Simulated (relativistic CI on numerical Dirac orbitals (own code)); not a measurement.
Line list: Forbidden lines, Db⁸¹⁺

Computed by Dirac-Coulomb-Breit CI, separate exchange-only KLI orbitals for each configuration, model QED (radiative potential, 1s self-energy scaled to tabulated hydrogen-like ionisation energies), unscaled Slater integrals (own radial code, finite nucleus).

Configuration list (outside the closed core [Ne]): 3s2 3p6 3d6, 3s2 3p5 3d7, 3s2 3p4 3d8, 3s 3p6 3d7, 3p6 3d8, 3s 3p5 3d8, 3s2 3p6 3d5 4s, 3s2 3p6 3d5 4p, 3s2 3p4 3d7 4s, 3s2 3p6 3d5 4d, 3s2 3p5 3d6 4s, 3s2 3p6 3d5 4f, 3s2 3p4 3d7 4p, 3s2 3p6 3d4 4s2, 3s2 3p4 3d7 4d, 3s2 3p5 3d6 4p, 3s 3p5 3d7 4s, 3s2 3p6 3d4 4s 4p, 3s2 3p6 3d5 5s, 3s2 3p5 3d5 4s2, 3s 3p6 3d6 4s, 3s2 3p6 3d5 5p, 3p6 3d7 4s, 3s2 3p6 3d5 5f, 3s 3p6 3d6 4p, 3p6 3d7 4p, 3s 3p6 3d5 4s2, 3s2 3p6 3d5 6s, 3p6 3d6 4s2. Levels of other configurations are missing.

| λ vac (nm) | Lower | Upper | Type | A (s⁻¹) | E lower (Ry) | E upper (Ry) |
| --- | --- | --- | --- | --- | --- | --- |
| 3.1663 | 3s2 3p6 3d6 5D_3 [19] | 3s2 3p6 3d6 3F_3 [45] | M1 | 3.26e+08 | 53.6342 | 82.4140 |
| 3.1984 | 3s2 3p6 3d6 5D_3 [19] | 3s2 3p6 3d6 1D_2 [44] | M1 | 3.41e+08 | 53.6342 | 82.1256 |
| 3.2432 | 3s2 3p6 3d6 3H_4 [18] | 3s2 3p6 3d6 1G_4 [43] | M1 | 5.12e+08 | 53.2290 | 81.3272 |
| 3.2517 | 3s2 3p6 3d6 3F_4 [1] | 3s2 3p6 3d6 3D_3 [10] | M1 | 1.02e+08 | 0.0000 | 28.0247 |
| 3.2539 | 3s2 3p6 3d6 3G_5 [8] | 3s2 3p6 3d6 1G_4 [24] | M1 | 2.49e+08 | 26.8496 | 54.8549 |
| 3.2925 | 3s2 3p6 3d6 3H_5 [20] | 3s2 3p6 3d6 1G_4 [43] | M1 | 3.19e+08 | 53.6497 | 81.3272 |
| 3.3054 | 3s2 3p6 3d6 5D_4 [4] | 3s2 3p6 3d6 5D_3 [19] | M1 | 2.58e+08 | 26.0653 | 53.6342 |
| 3.3122 | 3s2 3p6 3d6 1G_4 [12] | 3s2 3p6 3d6 3F_4 [27] | M1 | 1.48e+08 | 29.7007 | 57.2132 |
| 3.3139 | 3s2 3p6 3d6 5D_3 [5] | 3s2 3p6 3d6 5D_3 [19] | M1 | 3.24e+08 | 26.1356 | 53.6342 |
| 3.3279 | 3s2 3p6 3d6 5D_2 [16] | 3s2 3p6 3d6 3P_1 [42] | M1 | 1.19e+09 | 52.7886 | 80.1712 |
| 3.3383 | 3s2 3p6 3d6 3F_2 [9] | 3s2 3p6 3d6 3F_2 [25] | M1 | 2.13e+08 | 27.8758 | 55.1733 |
| 3.3432 | 3s2 3p6 3d6 3F_3 [13] | 3s2 3p6 3d6 3F_4 [27] | M1 | 1.91e+08 | 29.9560 | 57.2132 |
| 3.3547 | 3s2 3p6 3d6 5D_4 [4] | 3s2 3p6 3d6 3H_4 [18] | M1 | 6.35e+08 | 26.0653 | 53.2290 |
| 3.3607 | 3s2 3p6 3d6 3H_6 [6] | 3s2 3p6 3d6 1I_6 [21] | M1 | 1.89e+08 | 26.7370 | 53.8528 |
| 3.3747 | 3s2 3p6 3d6 3G_5 [8] | 3s2 3p6 3d6 1I_6 [21] | M1 | 7.92e+07 | 26.8496 | 53.8528 |
| 3.3860 | 3s2 3p6 3d6 3H_6 [6] | 3s2 3p6 3d6 3H_5 [20] | M1 | 2.60e+08 | 26.7370 | 53.6497 |
| 3.3940 | 3s2 3p6 3d6 3F_4 [1] | 3s2 3p6 3d6 3G_5 [8] | M1 | 1.01e+08 | 0.0000 | 26.8496 |
| 3.3976 | 3s2 3p6 3d6 3P_2 [2] | 3s2 3p6 3d6 3F_2 [9] | M1 | 2.90e+08 | 1.0553 | 27.8758 |
| 3.4002 | 3s2 3p6 3d6 3G_5 [8] | 3s2 3p6 3d6 3H_5 [20] | M1 | 1.29e+08 | 26.8496 | 53.6497 |
| 3.4044 | 3s2 3p6 3d6 3F_2 [9] | 3s2 3p6 3d6 3F_3 [22] | M1 | 1.37e+08 | 27.8758 | 54.6434 |
| 3.4190 | 3s2 3p6 3d6 5D_3 [5] | 3s2 3p6 3d6 5D_2 [16] | M1 | 7.81e+08 | 26.1356 | 52.7886 |
| 3.4234 | 3s2 3p6 3d6 3D_3 [10] | 3s2 3p6 3d6 3F_3 [22] | M1 | 2.20e+08 | 28.0247 | 54.6434 |
| 3.4437 | 3s2 3p6 3d6 3P_0 [3] | 3s2 3p6 3d6 3P_1 [14] | M1 | 2.23e+08 | 3.5427 | 30.0043 |
| 3.4545 | 3s2 3p6 3d6 3G_5 [8] | 3s2 3p6 3d6 3H_4 [18] | M1 | 1.17e+08 | 26.8496 | 53.2290 |
| 3.4649 | 3s2 3p6 3d6 5D_1 [7] | 3s2 3p6 3d6 5D_0 [17] | M1 | 1.16e+09 | 26.7790 | 53.0786 |
| 3.4867 | 3s2 3p6 3d6 3F_4 [1] | 3s2 3p6 3d6 5D_3 [5] | M1 | 4.14e+08 | 0.0000 | 26.1356 |
| 3.4961 | 3s2 3p6 3d6 3F_4 [1] | 3s2 3p6 3d6 5D_4 [4] | M1 | 4.79e+08 | 0.0000 | 26.0653 |
| 3.5036 | 3s2 3p6 3d6 5D_1 [7] | 3s2 3p6 3d6 5D_2 [16] | M1 | 2.55e+08 | 26.7790 | 52.7886 |
| 3.5425 | 3s2 3p6 3d6 3P_2 [2] | 3s2 3p6 3d6 5D_1 [7] | M1 | 5.62e+08 | 1.0553 | 26.7790 |
| 3.6334 | 3s2 3p6 3d6 3P_2 [2] | 3s2 3p6 3d6 5D_3 [5] | M1 | 1.49e+08 | 1.0553 | 26.1356 |

Terms are leading LS components. Brackets give the number of a level in order of energy, since labels repeat. The list gives strong lines, with weight on those to low levels, among the lowest 400 of 9726 levels, so that lines to higher ones, which can be the strongest, are missing. Levels whose partners in the same complex of configurations lie outside the list can be far off, and so can their lines. Rates are taken at the computed energies, electric ones in the length gauge.

At this charge energies of transitions that change n are usually good to better than 1 %, and those within a shell (Δn = 0) to a few per cent.

LS names give the leading component of a level, which can be under half, so a name can repeat, a term be missing and a line seem to break the LS rules.

Timing: the run behind this needed 11 s of wall time on one thread (processor not recorded).
